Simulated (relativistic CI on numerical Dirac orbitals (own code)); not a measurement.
# Ions with 34 electrons, Cm62+ to Lr69+

Method of calculation: Dirac-Coulomb-Breit CI, separate exchange-only KLI orbitals for each configuration, model QED, unscaled Slater integrals (own radial code, finite nucleus).

Configurations in the expansion (outside the closed core [Ar] 3d10): 4s²4p⁴, 4s4p⁵, 4p⁶, 4s²4p³4d, 4s4p⁴4d, 4s²4p³4f, 4s4p⁴4f. Double excitations out of closed p, d and f shells are left out; levels of such configurations are missing from the list, as are those of other unlisted configurations, and high levels can miss mixing partners.

Energies above each ion's lowest level, in eV. Levels are followed by their leading LS label, which can pass from one level to another where the coupling changes.

| Ion | 4s²4p⁴ ³P2 | 4s²4p⁴ ¹S0 | 4s²4p³4d ³D°2 | 4s²4p³4d ³P°0 | 4s²4p³4d ³D°1 |
| --- | --- | --- | --- | --- | --- |
| Cm62+ | 0 | 14.549 | 235.53 | 240.38 | 241.69 |
| Bk63+ | 0 | 14.745 | 239.36 | 244.28 | 245.63 |
| Cf64+ | 0 | 14.941 | 243.2 | 248.19 | 249.58 |
| Es65+ | 0 | 15.136 | 247.05 | 252.11 | 253.55 |
| Fm66+ | 0 | 15.332 | 250.92 | 256.05 | 257.54 |
| Md67+ | 0 | 15.528 | 254.8 | 260.01 | 261.53 |
| No68+ | 0 | 15.723 | 258.7 | 263.98 | 265.54 |
| Lr69+ | 0 | 15.919 | 262.62 | 267.97 | 269.57 |

The lowest level keeps the configuration 4s²4p⁴ and J = 2 throughout.

Between Z = 100 and 103 the energy of 4s²4p⁴ ¹S0 follows a local power law Z^1.3. For orientation: electrostatic splittings inside a shell grow about linearly with the screened charge, excitations that change n as its square, and fine structure as its fourth power; written in Z itself the exponents are larger, since the screened charge grows faster in proportion.

Timing: 8 timed runs behind this took 0.29 to 0.3 s of wall time each (median 0.29 s), on one thread of Intel Xeon Platinum 8488C (Sapphire Rapids). The hosts were shared, so the times are rough.
